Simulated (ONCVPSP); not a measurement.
**samarium: ONCV pseudisation with PBEsol, scalar-relativistic reference atom.**

Input for ONCVPSP 4.0.1:

```
# ATOM AND REFERENCE CONFIGURATION
# atsym  z   nc   nv     iexc    psfile
  Sm 62.00    9    4  -116133      upf
#
#   n    l    f
    1    0    2.00
    2    0    2.00
    2    1    6.00
    3    0    2.00
    3    1    6.00
    3    2   10.00
    4    0    2.00
    4    1    6.00
    4    2   10.00
    4    3    6.00
    5    0    2.00
    5    1    6.00
    6    0    1.00
#
# PSEUDOPOTENTIAL AND OPTIMIZATION
# lmax
    3
#
#   l,   rc,      ep,       ncon, nbas, qcut
    0    2.40    0.00    4    7    3.80
    1    1.70    0.00    4    7    4.10
    2    2.10    0.40    4    8    4.50
    3    1.25    0.00    4    9   13.40
#
# LOCAL POTENTIAL
# lloc, lpopt,  rc(5),   dvloc0
    4    5    0.85   -1.00
#
# VANDERBILT-KLEINMAN-BYLANDER PROJECTORs
# l, nproj, debl
    0    3    0.80
    1    2    3.80
    2    2    3.40
    3    2    1.80
#
# MODEL CORE CHARGE
# icmod, fcfact, rcfact
    0    0.00    0.00
#
# LOG DERIVATIVE ANALYSIS
# epsh1, epsh2, depsh
   -3.00    5.00    0.02
#
# OUTPUT GRID
# rlmax, drl
    6.00    0.01
#
# TEST CONFIGURATIONS
# ncnf
    4
# nvcnf
#   n    l    f
    4
    4    3    6.00
    5    0    2.00
    5    1    6.00
    6    0    2.00
#
    4
    4    3    6.00
    5    0    2.00
    5    1    6.00
    6    0    0.00
#
    4
    4    3    5.00
    5    0    2.00
    5    1    6.00
    6    0    0.00
#
    5
    4    3    6.00
    5    0    2.00
    5    1    6.00
    6    0    0.00
    6    1    1.00
#
```

Command:

```bash
oncvpsp.x < Sm.dat > Sm.out
```

The program printed (shortened: citation, most of the input echo, consistency checks and plot data are left out):

```
ONCVPSP  (Optimized Norm-Conservinng Vanderbilt PSeudopotential)
scalar-relativistic version 4.0.1

#   n    l    f        energy (Ha)
    1    0    2.00    -1.7149562E+03
    2    0    2.00    -2.8043888E+02
    2    1    6.00    -2.5021002E+02
    3    0    2.00    -6.1608554E+01
    3    1    6.00    -5.2160399E+01
    3    2   10.00    -3.9365627E+01
    4    0    2.00    -1.2412367E+01
    4    1    6.00    -9.3075028E+00
    4    2   10.00    -4.9532814E+00
    4    3    6.00    -3.1664111E-01
    5    0    2.00    -1.8182372E+00
    5    1    6.00    -1.0806779E+00
    6    0    1.00    -3.0927847E-01

Reference configufation results
  iterations    32
  all-electron total energy (Ha)   -1.04233158D+04

Begin loop to  construct optimized pseudo wave functions
and semi-local pseudopoentials for all angular momenta

   Wellstate for l =  0  n =  7
     eigenvalue =   0.4907
     asymptotic potential =   0.9907
     half-point radius =  4.9689

Calculating optimized projector #   1

 for l=   0

    Fraction of norm inside rc  0.966255
    Optimizing pswf for qcut=   3.80 a_B^-1,  ecut=   7.23 Ha
    Residual kinetic energy error=  2.56D-04 Ha

    Energy error per electron        Cutoff
         Ha          eV             Ha
         0.01000     0.27211        2.46
         0.00100     0.02721        5.34
         0.00010     0.00272       15.13
         0.00001     0.00027       22.55

Calculating optimized projector #   2

 for l=   0

    Fraction of norm inside rc  0.093538
    Optimizing pswf for qcut=   3.80 a_B^-1,  ecut=   7.23 Ha
    Residual kinetic energy error=  4.45D-04 Ha

    Energy error per electron        Cutoff
         Ha          eV             Ha
         0.01000     0.27211        2.25
         0.00100     0.02721        6.12
         0.00010     0.00272       14.11
         0.00001     0.00027       27.72

Calculating optimized projector #   3

 for l=   0

    Fraction of norm inside rc  0.145737
    Optimizing pswf for qcut=   3.80 a_B^-1,  ecut=   7.23 Ha
    Residual kinetic energy error=  1.55D-03 Ha

    Energy error per electron        Cutoff
         Ha          eV             Ha
         0.01000     0.27211        2.99
         0.00100     0.02721        7.73
         0.00010     0.00272       15.89
         0.00001     0.00027       27.63

   Wellstate for l =  1  n =  7
     eigenvalue =   2.7193
     asymptotic potential =   3.2193
     half-point radius =  2.9630

Calculating optimized projector #   1

 for l=   1

    Fraction of norm inside rc  0.584234
    Optimizing pswf for qcut=   4.10 a_B^-1,  ecut=   8.39 Ha
    Residual kinetic energy error=  1.04D-02 Ha

    Energy error per electron        Cutoff
         Ha          eV             Ha
         0.01000     0.27211        8.48
         0.00100     0.02721       41.37
         0.00010     0.00272       51.07
         0.00001     0.00027       68.72

Calculating optimized projector #   2

 for l=   1

    Fraction of norm inside rc  0.077046
    Optimizing pswf for qcut=   4.10 a_B^-1,  ecut=   8.39 Ha
    Residual kinetic energy error=  2.58D-02 Ha

    Energy error per electron        Cutoff
         Ha          eV             Ha
         0.01000     0.27211       11.51
         0.00100     0.02721       28.37
         0.00010     0.00272       54.78
         0.00001     0.00027       63.35

WARNING wellstate: moderately localized bound state found for n= 5 l=  2
WARNING scattering state with energy  0.05000000
WARNING will be used for the first projector

   Wellstate for l =  2  n =  6
     eigenvalue =   0.0500
     asymptotic potential =   0.5500
     half-point radius =  8.8283

   Wellstate for l =  2  n =  8
     eigenvalue =   3.4500
     asymptotic potential =   3.9500
     half-point radius =  4.0869

Calculating optimized projector #   1

 for l=   2

    Fraction of norm inside rc  0.120304
    Optimizing pswf for qcut=   4.50 a_B^-1,  ecut=  10.11 Ha
    Residual kinetic energy error=  1.08D-05 Ha

    Energy error per electron        Cutoff
         Ha          eV             Ha
         0.01000     0.27211        4.68
         0.00100     0.02721        6.79
         0.00010     0.00272        8.57
         0.00001     0.00027       10.26

Calculating optimized projector #   2

 for l=   2

    Fraction of norm inside rc  0.099024
    Optimizing pswf for qcut=   4.50 a_B^-1,  ecut=  10.11 Ha
    Residual kinetic energy error=  3.21D-04 Ha

    Energy error per electron        Cutoff
         Ha          eV             Ha
         0.01000     0.27211        7.99
         0.00100     0.02721        9.38
         0.00010     0.00272       12.30
         0.00001     0.00027       37.43

   Wellstate for l =  3  n =  5
     eigenvalue =   1.4834
     asymptotic potential =   1.9834
     half-point radius =  2.3700

Calculating optimized projector #   1

 for l=   3

    Fraction of norm inside rc  0.752190
    Optimizing pswf for qcut=  13.39 a_B^-1,  ecut=  89.66 Ha
    Residual kinetic energy error=  2.82D-05 Ha

    Energy error per electron        Cutoff
         Ha          eV             Ha
         0.01000     0.27211       67.80
         0.00100     0.02721       77.37
         0.00010     0.00272       84.70
         0.00001     0.00027      175.85

Calculating optimized projector #   2

 for l=   3

    Fraction of norm inside rc  0.124024
    Optimizing pswf for qcut=  13.39 a_B^-1,  ecut=  89.66 Ha
    Residual kinetic energy error=  4.29D-05 Ha

    Energy error per electron        Cutoff
         Ha          eV             Ha
         0.01000     0.27211       67.19
         0.00100     0.02721       78.34
         0.00010     0.00272       86.81
         0.00001     0.00027      136.46

Construct Vanderbilt / Kleinmman-Bylander projectors

B matrix Hermiticity error, ll=   0
   1   2    1.2397E-04
   1   3   -2.1864E-04
   2   3    2.9905E-05

  Orthonormal projector coefficients  2.6493E+01  5.7042E+00  1.0276E+00

B matrix Hermiticity error, ll=   1
   1   2   -4.0941E-04

  Orthonormal projector coefficients  1.6409E+01  2.1650E+00

B matrix Hermiticity error, ll=   2
   1   2   -1.1128E-04

  Orthonormal projector coefficients  9.2330E+00  7.4779E-01

B matrix Hermiticity error, ll=   3
   1   2    4.3529E-04

  Orthonormal projector coefficients -1.0422E+01 -4.6131E+00

Pseudoatom total energy  -80.067330

Diagnostic tests using Vanderbilt-Kleinman-Bylander pseudopotentials
  1 or more projectors used as specified by nproj input data

   l    rcore       rmatch      e in        delta e   norm test  slope test

   0   2.4017273   2.4746489  -1.8182372   0.0000008   1.0001245   1.0001167
   0   2.4017273   2.4746489  -0.3092785   0.0000011   1.0000226   1.0000188
   0   2.4017273   2.4746489   0.4907215   0.0000095   1.0001448   1.0001448

   1   1.7078070   1.7596597  -1.0806779  -0.0000172   0.9998108   0.9998087
   1   1.7078070   1.7596597   2.7193221   0.0000601   1.0003180   1.0003180

   2   2.1055624   2.1694918   0.0500000   0.0000027   1.0000684   1.0000684
   2   2.1055624   2.1694918   3.4500000   0.0000869   1.0003283   1.0003283

   3   1.2512491   1.2892398  -0.3166411   0.0000108   1.0002364   1.0001998
   3   1.2512491   1.2892398   1.4833589   0.0000250   1.0004897   1.0004897

 Testing for bound ghosts
   n   l    E NL Schr. Eq   E Basis Diag.   E Cutoff

       0                       -7.706718     45.92  WARNING - GHOST(-)
   1   0       -1.818236       -1.818204     45.92
   2   0       -0.309277       -0.296842     45.92

   2   1       -1.080695       -1.080217     76.07

   3   2       -0.265280       -0.256054     77.78

   4   3       -0.316630       -0.310922    315.22

 Testing for highly-localized positive-energy ghosts
       l    <radius>/rc     E Basis Diag.   E Cutoff

       0        0.828247       13.299162     45.92  WARNING - GHOST(+)

       1        0.241629       -0.809152     76.07  WARNING - GHOST(+)

       2        0.600940        5.507413     77.78  WARNING - GHOST(+)

Test configuration 0

   n   l     f        eae           eps        diff
   1   0  2.0000-1714.95616508
   2   0  2.0000 -280.43888387
   2   1  6.0000 -250.21002372
   3   0  2.0000  -61.60855390
   3   1  6.0000  -52.16039869
   3   2 10.0000  -39.36562733
   4   0  2.0000  -12.41236731
   4   1  6.0000   -9.30750280
   4   2 10.0000   -4.95328144
   4   3  6.0000   -0.31664111   -0.31663032    1.08D-05
   5   0  2.0000   -1.81823721   -1.81823639    8.17D-07
   5   1  6.0000   -1.08067787   -1.08069505   -1.72D-05
   6   0  1.0000   -0.30927847   -0.30927734    1.12D-06

    Total energies and differences
      AE_ref= -1.04233158D+04  AE_tst= -1.04233158D+04  dif=  0.00D+00
      PS_ref= -8.00673299D+01  PS_tst= -8.00673299D+01  dif= -7.11D-14
      PSP excitation error=  7.11D-14

Test configuration 1

   n   l     f        eae           eps        diff
   1   0  2.0000-1714.73071698
   2   0  2.0000 -280.21450617
   2   1  6.0000 -249.98550770
   3   0  2.0000  -61.38553954
   3   1  6.0000  -51.93735562
   3   2 10.0000  -39.14245776
   4   0  2.0000  -12.18882821
   4   1  6.0000   -9.08376851
   4   2 10.0000   -4.72923595
   4   3  6.0000   -0.09220479   -0.09153359    6.71D-04
   5   0  2.0000   -1.59124531   -1.59179471   -5.49D-04
   5   1  6.0000   -0.85427839   -0.85450988   -2.31D-04
   6   0  2.0000   -0.13233109   -0.13237097   -3.99D-05

    Total energies and differences
      AE_ref= -1.04233158D+04  AE_tst= -1.04235353D+04  dif= -2.20D-01
      PS_ref= -8.00673299D+01  PS_tst= -8.02866186D+01  dif= -2.19D-01
      PSP excitation error= -2.62D-04

Test configuration 2

   n   l     f        eae           eps        diff
   1   0  2.0000-1715.22033636
   2   0  2.0000 -280.70129655
   2   1  6.0000 -250.47262991
   3   0  2.0000  -61.86891563
   3   1  6.0000  -52.42080051
   3   2 10.0000  -39.62621867
   4   0  2.0000  -12.67341177
   4   1  6.0000   -9.56881002
   4   2 10.0000   -5.21499389
   4   3  6.0000   -0.57832354   -0.57966138   -1.34D-03
   5   0  2.0000   -2.08300635   -2.08240931    5.97D-04
   5   1  6.0000   -1.34324387   -1.34293883    3.05D-04

    Total energies and differences
      AE_ref= -1.04233158D+04  AE_tst= -1.04229120D+04  dif=  4.04D-01
      PS_ref= -8.00673299D+01  PS_tst= -7.96634633D+01  dif=  4.04D-01
      PSP excitation error= -5.47D-05

Test configuration 3

   n   l     f        eae           eps        diff
   1   0  2.0000-1715.86500114
   2   0  2.0000 -281.36787439
   2   1  6.0000 -251.13600658
   3   0  2.0000  -62.56475659
   3   1  6.0000  -53.11597254
   3   2 10.0000  -40.31879480
   4   0  2.0000  -13.35121321
   4   1  6.0000  -10.24066758
   4   2 10.0000   -5.87641878
   4   3  5.0000   -1.19326438   -1.17074461    2.25D-02
   5   0  2.0000   -2.61407021   -2.62962608   -1.56D-02
   5   1  6.0000   -1.83856019   -1.83945860   -8.98D-04

    Total energies and differences
      AE_ref= -1.04233158D+04  AE_tst= -1.04220343D+04  dif=  1.28D+00
      PS_ref= -8.00673299D+01  PS_tst= -7.87908597D+01  dif=  1.28D+00
      PSP excitation error=  5.01D-03

Test configuration 4

   n   l     f        eae           eps        diff
   1   0  2.0000-1715.00094427
   2   0  2.0000 -280.48317047
   2   1  6.0000 -250.25433064
   3   0  2.0000  -61.65220122
   3   1  6.0000  -52.20405441
   3   2 10.0000  -39.40935755
   4   0  2.0000  -12.45644895
   4   1  6.0000   -9.35169678
   4   2 10.0000   -4.99765927
   4   3  6.0000   -0.36113791   -0.36230878   -1.17D-03
   5   0  2.0000   -1.86456158   -1.86436579    1.96D-04
   5   1  6.0000   -1.12589819   -1.12573612    1.62D-04
   6   1  1.0000   -0.21856188   -0.21845778    1.04D-04

    Total energies and differences
      AE_ref= -1.04233158D+04  AE_tst= -1.04232009D+04  dif=  1.15D-01
      PS_ref= -8.00673299D+01  PS_tst= -7.99522660D+01  dif=  1.15D-01
      PSP excitation error= -1.31D-04
```

Note: ghosts flagged at negative energy: s at -209.7 eV, p at -22.0 eV; GHOST(+) flagged for d at 149.9 eV, s at 361.9 eV. A true bound ghost makes a file unfit for plane-wave use.

The run took about 5 s on one core of a shared server CPU.
